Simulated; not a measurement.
The gradient vanishes at this geometry of C2H7FSi (drawn as FCC[SiH3]).

```xyz
11

F     -0.8732     2.2851    -0.9230
C     -0.7119     0.8911    -0.7960
C      0.2550     0.5697     0.3252
Si     0.5211    -1.3037     0.5533
H     -0.3492     0.5193    -1.7683
H     -1.7120     0.4673    -0.6080
H     -0.1222     0.9932     1.2686
H      1.2264     1.0450     0.1204
H      1.9569    -1.6666     0.3491
H     -0.2991    -2.0626    -0.4443
H      0.1082    -1.7376     1.9230
```
Charge 0, spin multiplicity 1.

**Question.** Minimum or saddle, according to PBE/def2-TZVP, restricted as run?

**Answer.** First-order saddle, 121i cm⁻¹. Vibrational wavenumbers (cm⁻¹): 121i, 119, 186, 363, 557, 599 (the lowest ones). The lowest imaginary mode moves mainly H11, H9, H10. Stepping along it and relaxing lowers the energy by 1.26 kcal/mol: the bonds are kept (that point against this one: another conformation, C–C–Si–H torsions 60/180° against 0/120°), and the point group is then Cs (minimum).
